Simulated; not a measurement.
Polarisabilities and homonuclear dispersion coefficients (atomic units). Level of theory: scalar-relativistic Kohn-Sham, LB94 model potential, spin-polarised, spherical densities, finite nucleus; open shells are filled with parallel spins first (spin-orbit coupling, left out, can overturn this in heavy ions); Fermi nuclear charge, rms radius of each element as measured or else 0.836 A^(1/3) + 0.57 fm (a radial shooting solver on a logarithmic mesh with Libxc functionals). Response by self-consistent Sternheimer equations with the Hartree and adiabatic LDA kernel, the relativistic mass of each level held fixed and spin-orbit coupling left out. For heavy and open-shell atoms this level of theory can miss by tens of per cent. "Uncoupled" leaves out the induced potential. Quadrupole and octupole values are given only where no p, d or f shell is open.

| species | configuration | alpha1 (bohr^3) | alpha1, uncoupled | alpha2 (bohr^5) | alpha3 (bohr^7) | C6 | C8 | recommended alpha1 |
|---|---|---|---|---|---|---|---|---|
| Ho+ | [Xe] 4f11 6s1 | 49.66 | 73.75 | - | - | 370.8 | - | - |
| Sb3+ | [Kr] 4d10 5s2 | 9.200 | 17.21 | 24.39 | 129.9 | 42.96 | 686.1 | - |
| Tm | [Xe] 4f13 6s2 | 100.5 | 177.9 | - | - | 1239 | - | 144 +/- 15 |
| Fm | [Rn] 5f12 7s2 | 79.57 | 139.5 | - | - | 982.0 | - | 113 +/- 20 |
| Sm | [Xe] 4f6 6s2 | 137.3 | 247.5 | - | - | 1971 | - | 192 +/- 20 |

Recommended values: Schwerdtfeger and Nagle, table of static dipole polarisabilities (2023 update), measured or computed.

Cost: 5 timed runs behind this took 1.5 to 3.4 s of wall time each (median 2.2 s), on one thread (processor not recorded).
